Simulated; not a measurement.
Species: Bk11+. Configuration: [Hg] 5f4 6p2 (the NIST ground configuration). All-electron calculation, scalar-relativistic Kohn-Sham, SCAN, spin-polarised, spherical densities, finite nucleus; open shells are filled with parallel spins first (spin-orbit coupling, left out, can overturn this in heavy ions); meta-GGA in the generalised Kohn-Sham scheme; Fermi nuclear charge, rms radius 5.82 fm (estimated from 0.836 A^(1/3) + 0.57 fm). Program: a radial shooting solver on a logarithmic mesh with Libxc functionals.

Radial electron density D(r) = 4 pi r^2 rho(r):

r (bohr),D(r) (e/bohr),spin D(r)
0.0006898,18.32,-0.000126
0.0007966,22.04,-0.000148
0.0009127,26.16,-0.000171
0.001054,31.23,-0.000196
0.001217,37.11,-0.000219
0.001406,43.86,-0.000239
0.001624,51.52,-0.000249
0.001875,60.11,-0.000240
0.002165,69.58,-0.000200
0.002481,79.22,-0.000114
0.002865,89.98,0.0000567
0.003309,101.0,0.000355
0.003821,111.9,0.000847
0.004413,122.0,0.00163
0.005097,130.8,0.00284
0.005886,137.5,0.00465
0.006744,141.5,0.00714
0.007788,142.8,0.0109
0.008995,141.0,0.0161
0.01039,136.7,0.0232
0.012,131.1,0.0325
0.01385,126.3,0.0438
0.016,124.3,0.0571
0.01833,127.2,0.0703
0.02117,136.4,0.0831
0.02445,151.4,0.0915
0.02824,169.3,0.0917
0.03261,185.2,0.0804
0.03766,193.6,0.0574
0.04349,190.9,0.0279
0.04983,179.3,0.00569
0.05755,163.7,0.00722
0.06646,154.0,0.0531
0.07676,157.2,0.153
0.08864,171.6,0.296
0.1024,186.1,0.459
0.1182,186.1,0.626
0.1355,168.1,0.807
0.1564,139.7,1.07
0.1807,120.4,1.41
0.2086,121.1,1.70
0.241,133.9,1.69
0.2783,138.5,1.20
0.3214,122.0,0.449
0.3682,92.93,0.00364
0.4252,64.92,0.343
0.4911,50.40,1.49
0.5672,46.55,2.97
0.655,44.20,4.19
0.7564,37.65,4.91
0.8736,28.20,5.32
1.001,19.92,5.56
1.156,13.28,5.31
1.335,8.385,4.36
1.542,4.689,2.91
1.78,2.152,1.51
2.056,0.7563,0.578
2.375,0.1930,0.158
2.721,0.03800,0.0327
3.142,0.004542,0.00408
3.629,0.0003386,0.000315

D(r) has 4 maxima, at r = 0.00766, 0.0392, 0.110, 0.270 bohr, and minima at 0.0159, 0.0692, 0.193 bohr, inside which lie 1.83, 10.77, 30.16 electrons.

Cost: the calculation behind this needed 0.3 s of wall time on one thread (processor not recorded).
